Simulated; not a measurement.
Total energies of `O=[C]([AlH2])CBr`.

Cartesian coordinates in Å:
```
O 2.0030 -0.4531 -0.4517
C 0.8545 -0.1801 -0.2181
Al -0.5791 0.8654 -1.2376
C 0.2661 -0.6922 1.1164
Br -1.5842 -0.0361 1.1134
H -0.5674 2.4462 -1.1171
H -1.3883 0.0997 -2.3658
H 0.7650 -0.2703 1.9881
H 0.2304 -1.7795 1.1724
```

Charge 0, multiplicity 1. Correlated methods include outer-core shells of Br, which these sets cover unevenly. Scalar relativity is left out up to krypton. All single points use the PBE0-D4/def2-TZVP geometry. It is one conformer, not always the lowest. Basis def2-TZVPP, the Gaussian-basis code of the program.

RPA on PBE orbitals: Hartree–Fock energy of these orbitals -2967.23232 Eh, correlation -1.45450 Eh (frozen core).

```tsv
functional	energy without D4 (Eh)	D4 term (kJ/mol)
LDA (SPW92)	-2964.59059	–
revPBE	-2970.15103	-61.2
BLYP	-2970.45297	-47.4
r2SCAN	-2970.34233	-5.1
B97M-V	-2969.93214	–
PBE0	-2969.87913	-18.4
B3LYP	-2970.52221	-35.5
r2SCANh	-2970.32981	-5.5
r2SCAN0	-2970.31261	-6.1
BHLYP	-2970.37095	-29.2
CAM-B3LYP	-2970.52862	-19.0
LC-ωPBE	-2969.92759	–
ωB97X-V	-2970.14582	–
PBE-QIDH	-2969.45684	–
```

Task: Give the same for PBE, HSE06 (plane-wave form), ωB97M-V, B2PLYP. (An estimate is asked.)

Result: the program gave:
```json
{"functional": "PBE", "energy without D4 (Eh)": "-2969.76393", "D4 term (kJ/mol)": "-21.7"}
{"functional": "HSE06 (plane-wave form)", "energy without D4 (Eh)": "-2969.86977", "D4 term (kJ/mol)": "-17.3"}
{"functional": "ωB97M-V", "energy without D4 (Eh)": "-2970.25177", "D4 term (kJ/mol)": "–"}
{"functional": "B2PLYP", "energy without D4 (Eh)": "-2969.84941", "D4 term (kJ/mol)": "–"}
```

B3LYP takes the VWN-RPA correlation (the form of Gaussian; ORCA's B3LYP/G). HSE06 is the plane-wave form, built on full-range PBE exchange. The double hybrids freeze the cores in their second-order part.

LC-ωPBE has ω = 0.4 bohr⁻¹.

Wall times of runs on this molecule (9 atoms): LC-wPBE/def2-TZVPP single point, 3.1 s; PBE0-D4/def2-TZVPP single point, 3.6 s; wB97X-V/def2-TZVPP single point, 9 s; wB97M-V/def2-TZVPP single point, 14 s; PBE0-D4/def2-TZVP relaxation, 34 s; PBE0-D4/def2-TZVP vibrational analysis, 2.6 min. They ran on 4 threads of Arm Neoverse V2. The hosts were shared, so the times are rough. The program was a development build.
